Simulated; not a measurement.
Computed with an electronic-structure code on PBE0-D4/def2-TZVP structures; ΔE is electronic, products minus reactants. CCSD(T)/CBS is the MP2 limit (def2-TZVPP, def2-QZVPP) plus CCSD(T) − MP2 in def2-TZVPP, frozen cores. Double bonds are as drawn, so ΔE can hold a change between cis and trans. For Ge, Se outer-core shells are correlated without core-valence functions, which leaves a few kJ/mol of doubt a bond. Scalar relativity is left out up to krypton. One conformer a species, not always the lowest.

Reaction (redistribution): `O[SiH2]/C=C/[SeH]` + `CO[SiH2][GeH3]` → `O[SiH2][SiH2][GeH3]` + `CO/C=C\[SeH]`

`O[SiH2]/C=C/[SeH]`:

Cartesian coordinates in Å:
```
O -1.876 1.608 -0.638
Si -1.356 0.327 0.262
C 0.485 0.371 0.343
C 1.207 -0.644 -0.132
Se 3.095 -0.724 -0.065
H -2.767 1.923 -0.481
H -1.967 0.414 1.620
H -1.744 -0.975 -0.352
H 0.990 1.223 0.794
H 0.738 -1.507 -0.594
H 3.196 -2.014 -0.755
```

`CO[SiH2][GeH3]`:

Cartesian coordinates in Å:
```
C -1.733 0.311 0.945
O -0.415 0.665 1.291
Si 0.901 -0.165 0.755
Ge 1.116 -0.096 -1.623
H -2.415 0.983 1.469
H -1.909 0.410 -0.132
H -1.964 -0.719 1.241
H 2.075 0.473 1.398
H 0.821 -1.595 1.173
H -0.090 -0.748 -2.324
H 2.376 -0.867 -2.054
H 1.237 1.348 -2.140
```

`O[SiH2][SiH2][GeH3]`:

```xyz
12

O     1.644    1.437    0.559
Si    1.702    0.084   -0.392
Si   -0.187   -1.169    0.171
Ge   -2.115    0.226    0.135
H     2.355    2.074    0.475
H     2.968   -0.675   -0.171
H     1.659    0.442   -1.840
H    -0.034   -1.778    1.521
H    -0.346   -2.270   -0.821
H    -2.227    0.933   -1.227
H    -2.023    1.294    1.234
H    -3.396   -0.598    0.357
```

`CO/C=C\[SeH]`:

Z-matrix (Å, degrees):
```
C
O 1 1.409
H 1 1.095 2 111.2
H 1 1.089 2 106.9 3 119.1
H 1 1.096 2 111.1 3 -121.9
C 2 1.350 1 115.3 3 64.9
C 6 1.327 2 121.6 1 -168.5
H 6 1.088 2 116.7 1 12.9
Se 7 1.893 6 121.5 2 0.9
H 7 1.079 6 120.3 2 -177.5
H 9 1.467 7 94.0 6 175.4
```

```tsv
species	CCSD(T)/CBS(def2) energy (Eh)
`O[SiH2]/C=C/[SeH]`	-2844.69438
`CO[SiH2][GeH3]`	-2483.24690
`O[SiH2][SiH2][GeH3]`	-2734.29003
`CO/C=C\[SeH]`	-2593.59618
```

Question: Work out ΔE.

Answer: ΔE = (-2734.29003) + (-2593.59618) − (-2844.69438) − (-2483.24690) = 0.05507 Eh = +34.6 kcal/mol.

Largest T1 diagnostic among the species: 0.012.

From PBE to PBE0 (25 % exact exchange), in def2-TZVPP and without D4, ΔE moves by +1.8 kcal/mol.

Wall times of runs on species here (11 to 12 atoms): PBE0-D4/def2-TZVPP single point (4 runs), 2.4 to 7 s each; MP2/def2-QZVPP single point (4 runs), 22 to 53 s each; PBE0-D4/def2-TZVP relaxation (4 runs), 39 to 70 s each; PBE0-D4/def2-TZVP vibrational analysis, 2.8 min; CCSD(T)/def2-TZVPP single point (4 runs), 2.6 to 8.7 min each. They ran on 4 threads of various Arm Neoverse and Intel Xeon processors. The hosts were shared, and the program was a development build.
